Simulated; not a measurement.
Reactions of `[F][GeH]([SH])[Cl]`.

Calculated with an electronic-structure code (gas phase, PBE0-D4/def2-TZVP geometries, no zero-point term in ΔE). CCSD(T)/CBS adds triple-zeta CCSD(T) − MP2 to the extrapolated MP2 energy (def2 sets, frozen cores). This one scheme is used for every species, atoms too. No spin–orbit coupling; open shells (•) take unrestricted orbitals. Spin–orbit coupling would lower the free atoms: a little for Cl. Elements past krypton have def2 core potentials. Bonds to Ge, Hf, Zr are less sure, by a few kJ/mol each and by 10 to 20 or more in all where they break to atoms, as the def2 sets lack core-valence functions. Scalar relativity is left out up to krypton. Each species was taken in one conformer, which may not be the lowest.

| reaction | MP2/CBS(def2) (kJ/mol) |
| --- | --- |
| `[F][GeH]([SH])[Cl]` + `C[O][AlH][SiH2]S` → `C[O][Ge]([F])([SH])[Cl]` + `[AlH2][SiH2]S` | 102 |
| `[F][GeH]([SH])[Cl]` + `F[SiH](F)O[SiH3]` → `[F][GeH]([Cl])[O][SiH3]` + `F[SiH](F)S` | 72 |
| `[F][GeH]([SH])[Cl]` + Cl• → `[F][Ge]([SH])[Cl]`• + HCl | -91 |
| `[F][GeH]([SH])[Cl]` + `[CH3][GeH]([NH2])[Cl]` → `[NH2][GeH]([F])[Cl]` + `[CH3][GeH]([SH])[Cl]` | -9 |
| `[F][GeH]([SH])[Cl]` + `C[NH][GeH]([F])[O]C` → `C[O][GeH]([F])[SH]` + `C[NH][GeH]([F])[Cl]` | -3 |
| `[F][GeH]([SH])[Cl]` + `C[NH][Hf]([F])([F])[F]` → `C[NH][GeH]([F])[Cl]` + `[F][Hf]([F])([F])[SH]` | 3 |
| `[F][GeH]([SH])[Cl]` + `NCBO` → `N[CH2][GeH]([F])[SH]` + `OBCl` | 0 |
| `[F][GeH]([SH])[Cl]` + H–F → `[F][GeH]([F])[Cl]` + H₂S | -5 |
| `[F][GeH]([SH])[Cl]` + `C#[C][Zr]([OH])([OH])[OH]` → `[OH][GeH]([F])[SH]` + `C#[C][Zr]([OH])([OH])[Cl]` | -7 |
| `[F][GeH]([SH])[Cl]` + `[SiH3]S[CH2][GeH3]` → `[F][GeH]([Cl])[GeH3]` + `[SiH3]SCS` | 60 |

(1) Give the CCSD(T)/CBS values in the same order. (Best estimate.)

Largest T1 diagnostic: 0.017, for `C#[C][Zr]([OH])([OH])[OH]`.

Results:

(1) Computed: 99, 72, -82, -8, -3, 2, 2, -10, -7, 55 kJ/mol.

Wall times of runs on species here (2 to 14 atoms): PBE0-D4/def2-TZVP relaxation (29 runs), 0.6 s to 2.6 min each on 2 to 4 threads, plus one NVIDIA H100 GPU for 7 of the runs; PBE0-D4/def2-TZVP vibrational analysis (23 runs), 1.2 s to 4.4 min each on 2 to 4 threads, plus one NVIDIA H100 GPU for 2 of the runs. They ran on various AMD EPYC, Arm Neoverse and Intel Xeon processors (where recorded). Some hosts and some GPUs were shared, and the program was a development build.
